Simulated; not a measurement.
Reactions of C₂H₅ClOSi (`CC1(Cl)O[SiH2]1`).

Gas-phase electronic energies from the program, PBE0-D4/def2-TZVP geometries. CBS: MP2 limit from def2 TZ/QZ plus the TZ coupled-cluster correction, frozen cores. This one scheme is used for every species, atoms too. For atomizations the MP2-based limit and the directly extrapolated one differ by several kJ/mol either way, and by 10 to 25 for some Ge, Se and Sn compounds, so smaller differences from it don't rank the levels. Open shells (•) are unrestricted, without spin–orbit coupling. Spin–orbit coupling would lower the free atoms: a little for C, Cl, O, Si. def2 core potentials past Kr. Bonds to Sb are less sure, by a few kJ/mol each and by 10 to 20 or more in all where they break to atoms, as the def2 sets lack core-valence functions. Each species was taken in one conformer, which may not be the lowest.

**Question.** Order these by ΔE at CCSD(T)/CBS, lowest first. (Estimate.)
A. `CC1(Cl)O[SiH2]1` → `Cl[SiH]1CCO1`
B. `CC1(Cl)O[SiH2]1` → 2 C• + Cl• + 5 H• + O• + Si•
C. `CC1(Cl)O[SiH2]1` + `[CH3][SbH][OH]` → `C[O][SbH][CH3]` + `ClC1O[SiH2]1`
D. `CC1(Cl)O[SiH2]1` + H₂ → `CC1O[SiH2]1` + HCl
E. `CC1(Cl)O[SiH2]1` + H₂ → `ClC1O[SiH2]1` + CH₄
F. `CC1(Cl)O[SiH2]1` → `ClC1O[SiH2]1` + `[CH2]` (triplet)
G. `CC1(Cl)O[SiH2]1` + `[CH3][SbH][SH]` → `C[S][SbH][CH3]` + `ClC1O[SiH2]1`
H. `CC1(Cl)O[SiH2]1` + H–F → `FC1(Cl)O[SiH2]1` + CH₄

**Answer.** A (-238.4 kJ/mol), D (-64.6 kJ/mol), E (-44.6 kJ/mol), G (+34.8 kJ/mol), H (+44.1 kJ/mol), C (+82.2 kJ/mol), F (+458.5 kJ/mol), B (+3627.3 kJ/mol).

Largest T1 diagnostic: 0.014, for `FC1(Cl)O[SiH2]1`.

Wall times of runs on species here (2 to 11 atoms): PBE0-D4/def2-TZVP relaxation (14 runs), 0.15 to 45 s each; PBE0-D4/def2-TZVP vibrational analysis (12 runs), 0.15 s to 2.6 min each. They ran on 2 to 4 threads of various AMD EPYC, Arm Neoverse and Intel Xeon processors (where recorded). Some hosts were shared with other jobs. The program was a development build.
